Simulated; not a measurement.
One change: `CN([SiH2]O)[SiH2]F` becomes `CN[SiH2]F`.

PBE0-D4/def2-TZVP geometries, multiplicity 1. Each molecule was computed in one conformer, which needn't be the lowest.

| property | `CN([SiH2]O)[SiH2]F` |
| --- | --- |
| LUMO energy (ωB97M-V/def2-TZVPP) / eV | 1.81 |
| ideal-gas entropy at 298 K and 1 bar (rigid rotor, harmonic PBE0-D4/def2-TZVP) / J/(mol·K) | 398 |
| LUMO energy (PBE0/def2-TZVPP) / eV | 0.31 |
| size of the dipole moment (ωB97M-V/def2-TZVPP) / D | 0.54 |
| HOMO–LUMO gap (PBE0/def2-TZVPP) / eV | 8.07 |
| HOMO–LUMO gap (ωB97M-V/def2-TZVPP) / eV | 11.91 |

Task: What does the change do to each property? (Best estimate.)

Result: the program gave:
| property | `CN[SiH2]F` | shift |
| --- | --- | --- |
| LUMO energy (ωB97M-V/def2-TZVPP) / eV | 2.20 | 0.39 |
| ideal-gas entropy at 298 K and 1 bar (rigid rotor, harmonic PBE0-D4/def2-TZVP) / J/(mol·K) | 317 | -81 |
| LUMO energy (PBE0/def2-TZVPP) / eV | 0.71 | 0.40 |
| size of the dipole moment (ωB97M-V/def2-TZVPP) / D | 2.11 | 1.57 |
| HOMO–LUMO gap (PBE0/def2-TZVPP) / eV | 8.07 | 0.00 |
| HOMO–LUMO gap (ωB97M-V/def2-TZVPP) / eV | 11.93 | 0.02 |

The zero-point energy changes by -58.3 kJ/mol with -12 modes. Dipoles are sizes alone; their direction can turn. Modes under 60 cm⁻¹, often nearly free rotors, make the harmonic entropy too high.

Positive LUMOs are unbound, so they and the gaps depend on the basis.

Wall-clock times of runs on species here (10 to 14 atoms): PBE0-D4/def2-TZVPP single point (2 runs), 3.2 to 6.5 s each on 2 threads, plus one NVIDIA H100 GPU for one of the runs; PBE0-D4/def2-TZVP vibrational analysis (2 runs), 2.9 to 3.2 min each on 2 threads, plus one NVIDIA H100 GPU for one of the runs. The processor was AMD EPYC 7R13 (where recorded). Some hosts and some GPUs were shared, and the program was a development build.
